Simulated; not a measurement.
Two isomers of C8H16: A = `C[C@@H]1CCC[C@H](C)C1`, B = `C[C@H]1CC[C@H](C)CC1`.

Computed with an electronic-structure code on PBE0-D4/def2-TZVP structures; ΔE is electronic, products minus reactants. CCSD(T)/CBS is the MP2 limit (def2-TZVPP, def2-QZVPP) plus CCSD(T) − MP2 in def2-TZVPP, frozen cores. DFT in def2-TZVPP. B3LYP here is the variant with VWN-RPA as its local correlation; programs differ in this.

(1) Which is lower in electronic energy at CCSD(T)/CBS, and by how much? (Best estimate.)

(2) Give E(B) − E(A) in kcal/mol with PBE-D4, CCSD/def2-TZVPP, B3LYP-D4, HF/def2-TZVPP, B3LYP, B2PLYP, ωB97M-V. (Best estimate.)

Largest T1 diagnostic: 0.009.

Answers

(1) The program gave: A, by 0.0 kcal/mol. So small a gap doesn't settle the order.

(2) The calculation gave: PBE-D4 0.0, CCSD/def2-TZVPP 0.0, B3LYP-D4 0.0, HF/def2-TZVPP 0.0, B3LYP 0.0, B2PLYP 0.0, ωB97M-V 0.0. None reverses the order clearly.

Wall-clock times of runs on species here: CCSD(T)/def2-TZVPP single point (2 runs), 27 to 65 s each. They ran on one NVIDIA H100 GPU, with 4 threads of AMD EPYC 7R13. Shared hosts and GPUs; development build.
